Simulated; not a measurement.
Basis sets compared for Ga(TeMe2)F3 (C2H6F3GaTe). Charge 0, multiplicity 1. Geometry PBE-D4/def2-SVP. The program on 4 threads of Arm Neoverse V1 on a shared host; times are rough, and most runs start from earlier orbitals.

```csv
atom,x (Å),y (Å),z (Å)
Ga1,-0.7093,-1.4399,-1.2170
Te2,-0.6905,1.1691,-0.4446
C3,1.4800,1.1107,-0.4543
C4,-0.8556,0.4303,1.5911
H5,1.7511,0.0871,-0.1366
H6,1.8677,1.8876,0.2280
H7,1.8099,1.2999,-1.4923
H8,-0.2072,-0.4637,1.6369
H9,-0.5456,1.2217,2.2960
H10,-1.9131,0.1489,1.7476
F11,-0.2309,-1.5080,-2.9216
F12,-2.3325,-2.0039,-0.7731
F13,0.5761,-1.9398,-0.0603
```

In the def2 sets Te takes a core potential; there is no spin–orbit coupling.

Binding counts from free atoms (Ga doublet, Te triplet, C triplet, H doublet, F doublet) in the same basis, without a counterpoise term.

```
           level  functions  energy (Eh)  HOMO (eV)  LUMO (eV)  binding per atom (eV)  wall time
 PBE-D4/def2-SVP        158   -2571.1437      -6.82      -2.37                   3.77      1.9 s
PBE0-D4/def2-SVP        158   -2571.2130      -8.10      -1.58                   3.67      3.6 s
```

Question: Estimate the rows for PBE-D4/def2-TZVP, PBE0-D4/def2-TZVP.

Answer: 
```json
{"level": "PBE-D4/def2-TZVP", "functions": "289", "energy (Eh)": "-2571.8722", "HOMO (eV)": "-6.96", "LUMO (eV)": "-2.54", "binding per atom (eV)": "3.74", "wall time": "4 s"}
{"level": "PBE0-D4/def2-TZVP", "functions": "289", "energy (Eh)": "-2571.9355", "HOMO (eV)": "-8.15", "LUMO (eV)": "-1.74", "binding per atom (eV)": "3.65", "wall time": "8.5 s"}
```
